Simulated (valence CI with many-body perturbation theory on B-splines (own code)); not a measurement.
# Missing levels of Th8+

Method: valence CI with perturbative core correlation (CI+MBPT): four valence electrons over a frozen Dirac-Fock core [Xe] 4f14 5d10, a basis of 8 s, 8 p, 9 d, 9 f, 6 g, 3 h, 2 i functions for each j, with the one-electron correlation potential Σ1, the two-electron term Σ2, the three-electron term Σ3, Breit, model QED; selected CI, second order for the rest, scaled by the run's own slope (own B-spline code, finite nucleus).

No measured levels were compared; by estimate levels hold to about 250 cm⁻¹ or 0.2 % of their energy and the worst to 1 %, as in measured heavy ions of charge 2 to 7; those with d or f electrons hold less well. Core correlation moves these levels by up to 16000 cm⁻¹, and in measured spectra 5 to 20 % of such shifts remained as error; rates that hang on mixing are uncertain with them.

| Level | E (cm⁻¹) |
| --- | --- |
| (6s^2 6p1/2^2) J=0 | 0.0 |
| (6s^2 6p1/2 6p3/2) J=1 | 73955 |
| (6s^2 6p1/2 6p3/2) J=2 | 80736 |
| (6s^2 6p3/2^2) J=2 | ? |
| (5f5/2 6s^2 6p1/2) J=3 | 175320 |
| (6s^2 6p3/2^2) J=0 | ? |
| (5f7/2 6s^2 6p1/2) J=3 | ? |
| (5f5/2 6s^2 6p1/2) J=2 | 185780 |
| (5f7/2 6s^2 6p1/2) J=4 | 187550 |
| (6s 6p1/2^2 6p3/2) J=2 | 219520 |
| (6s 6p1/2^2 6p3/2) J=1 | 242130 |
| (5f5/2 6s^2 6p3/2) J=3 | ? |
| (5f5/2 6s^2 6p3/2) J=4 | 260590 |
| (5f5/2 6s^2 6p3/2) J=2 | ? |
| (5f7/2 6s^2 6p3/2) J=5 | ? |
| (5f7/2 6s^2 6p3/2) J=3 | 265850 |
| (5f5/2 6s^2 6p3/2) J=1 | 267410 |
| (5f7/2 6s^2 6p3/2) J=4 | 272720 |
| (5f7/2 6s^2 6p3/2) J=2 | 279690 |
| (6s^2 6p1/2 6d3/2) J=2 | 284790 |

Levels are named by their leading jj configuration (3d3/2^4 stands for four electrons in 3d with j = 3/2), which in mixed levels can hold well under half, so a name can repeat and another be missing.

Question: The levels stand in rising order. What does the calculation give for the missing energies?

Answer: (6s^2 6p3/2^2) J=2 160020; (6s^2 6p3/2^2) J=0 178520; (5f7/2 6s^2 6p1/2) J=3 185090; (5f5/2 6s^2 6p3/2) J=3 255990; (5f5/2 6s^2 6p3/2) J=2 263380; (5f7/2 6s^2 6p3/2) J=5 264840.

Time and hardware: the calculation behind this took 7.9 min on one thread of Intel Xeon at 2.3 GHz. The host was shared, so the time is rough.
